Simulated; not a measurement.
The berkelium ion Bk3+, 94 electrons, occupied as [Rn] 5f8. Calculated with a radial shooting solver on a logarithmic mesh with Libxc functionals: scalar-relativistic Kohn-Sham, PBE, spin-unpolarised, spherical densities, finite nucleus; Fermi nuclear charge, rms radius 5.82 fm (estimated from 0.836 A^(1/3) + 0.57 fm).

Local quantities along the radius. ELF = 1/(1 + alpha^2) is the electron localisation function; alpha = (tau - tau_W)/tau_unif compares the Pauli kinetic energy density with that of the uniform gas. tau is taken from the large components.

r (bohr),ELF,alpha
0.000927,1.000,0.01946
0.001246,0.999,0.02296
0.001662,0.999,0.02806
0.002235,0.999,0.03629
0.002981,0.998,0.04969
0.004008,0.994,0.07457
0.005345,0.985,0.1223
0.007187,0.950,0.2288
0.009585,0.822,0.4657
0.01289,0.522,0.9566
0.01719,0.338,1.399
0.02311,0.448,1.111
0.03107,0.690,0.6705
0.04144,0.733,0.6041
0.05572,0.492,1.016
0.07431,0.363,1.325
0.09991,0.634,0.7604
0.1333,0.654,0.7274
0.1792,0.321,1.453
0.2389,0.566,0.8749
0.3213,0.697,0.6599
0.4285,0.354,1.352
0.5761,0.491,1.017
0.7684,0.610,0.8003
1.033,0.419,1.179
1.389,0.512,0.9757
1.852,0.532,0.9381
2.491,0.225,1.856
3.322,0.018,7.350
4.466,0.000,67.34

On this mesh the ELF has minima near r = 0.017, 0.074, 0.18, 0.50, 1.0 bohr, which separate the shells, and maxima near 0.036 (0.74), 0.12 (0.70), 0.28 (0.70), 0.67 (0.63), 1.6 (0.56).

Time and hardware: the run behind this took 0.23 s on one thread of Arm Neoverse N1. The host was shared with other jobs, which can slow a run.
